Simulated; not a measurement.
Correlation energies from several functionals, in hartree. Species: Sb4+ [Kr] 4d10 5s1; Lu3+ [Xe] 4f14; Si11+ [He] 2s1; Si3+ [Ne] 3s1; Am+ [Rn] 5f7 7s1. Method: non-relativistic Kohn-Sham, LDA (Slater exchange, Perdew-Wang correlation), spin-polarised, spherical densities, point nucleus; computed with a radial shooting solver on a logarithmic mesh with Libxc functionals. Every spin shell is full or empty, so the densities are truly spherical. Functionals are evaluated on that one density, not self-consistently.

functional,Sb4+,Lu3+,Si11+,Si3+,Am+
PW92,-4.6714,-7.1115,-0.26662,-0.90792,-9.9796
VWN5,-4.6921,-7.1415,-0.26766,-0.91260,-10.019
PZ,-4.6694,-7.1153,-0.26616,-0.90487,-9.9831
Chachiyo,-4.6123,-7.0318,-0.26315,-0.89227,-9.8690
PBE,-2.5906,-4.1279,-0.058465,-0.39987,-5.9488
PBEsol,-2.9284,-4.6312,-0.076674,-0.47396,-6.6384
LYP,-2.4526,-3.7133,-0.085538,-0.45523,-5.1321
OP (B88),-2.3928,-3.6443,-0.085482,-0.44268,-5.0447
TPSS,-2.5910,-4.1274,-0.056746,-0.40134,-5.9445
revTPSS,-2.6180,-4.1622,-0.058901,-0.41085,-5.9896
B95,-3.1863,-5.1370,-0.095564,-0.48015,-7.4332

Run times: 5 timed runs behind this needed 0.11 to 0.48 s of wall time each (median 0.28 s), on one thread (processor not recorded).
